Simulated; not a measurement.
The structure below was handed to an optimiser as a first guess. [Ta(O)F2]+ (intended: SMILES [O]=[Ta+]([F])[F]), bond Ta1-F4 stretched by 0.5 A.

```xyz
4

Ta     0.3567     0.5087     0.2910
O      1.5485    -0.6439    -0.2767
F     -0.6968    -0.4977     1.5063
F     -1.2084     0.6328    -1.5205
```
Charge +1, spin multiplicity 1.

Question: Describe the outcome of relaxing it with B3LYP (VWN5)/def2-TZVP with def2 ECPs, restricted as run.

Answer: After 7 energy evaluations the energy has fallen by 273.7 kJ/mol and the intended bonds are there. The end point (Cs): minimum.

Final geometry:
Bonds (Å): Ta1–O2 1.686, Ta1–F3 1.828, Ta1–F4 1.828; angles (°): O2–Ta1–F3 104.9, O2–Ta1–F4 104.9, F3–Ta1–F4 108.5.

Spin–orbit coupling is left out, which matters for heavy atoms. Bonds are judged by distance (1.2 times the sum of covalent radii, 1.32 for bridging hydrogen, 1.5 where pieces are held stiffly; atoms across a flat four-ring of two O, N, S or halogen bridges, and doubly bridged s-block atoms, are not joined).
